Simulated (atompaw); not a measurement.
# plutonium (Pu): PAW (atompaw) pseudisation with PBE, scalar-relativistic reference atom.

Pu, PAW, made with atompaw 4.2.0.5 (PBE, scalar-relativistic). Core [Xe] 4f14 5d10, reference 5f6 6s2 6p6 6d0 7s2 7p0. Waves: 6s (bound); 7s (bound); 6p (bound); 7p (bound, empty); 6d (bound, empty); 6d channel at 3.85 Ry; 5f (bound); 5f channel at 0.55 Ry. Local part: ultrasoft scheme with l = 4 at 1 Ry, radius 2.20 bohr. Core correction: smooth core density matched at 2.15 bohr. Augmentation charge: sinc compensation charge, radius 2.30 bohr; PAW radius 3.00 bohr; waves and projectors: bloechl.

All-electron outer shells of the reference configuration (PBE, scalar-relativistic, ld1.x):

```tsv
shell	level (eV)	outermost node (bohr)	outermost maximum (bohr)
5p	-223.00	0.39	0.67
5d	-105.97	0.41	0.76
6s	-49.01	0.75	1.29
6p	-22.38	0.85	1.56
7s	-3.85	1.69	3.47
5f	-1.97	0.42	0.99
6d	-1.32	1.03	2.48
7p	-0.96	2.19	5.18
```

(1) Estimate the cutoffs (Ry, on a coarse ladder) from which the occupation-weighted sum of valence levels, in a spherical-Bessel basis at the reference potential, stays within 10 and 1 mRy of its value at 400 Ry.

(2) Does the potential have ghost states?

(3) Is the overlap operator S = 1 + Σ q|β⟩⟨β| positive definite (Bessel basis up to 400 Ry)?

(4) Which valence shell sets the plane-wave cutoff?

Results:

(1) 35 Ry and 45 Ry.

(2) No extra level below or beside the all-electron valence levels (s, p, d, f tested). The logarithmic derivative shows an extra or strongly shifted pseudo pole above the reference energy (s near 1.65 Ry).

(3) Yes: its lowest eigenvalue is 0.27 (s channel).

(4) 5f: its level needs 35 Ry to come within 1 mRy, against 25 Ry for 6s.

Cost: the atompaw run behind this needed 12 s (wall time) on one thread (processor not recorded).
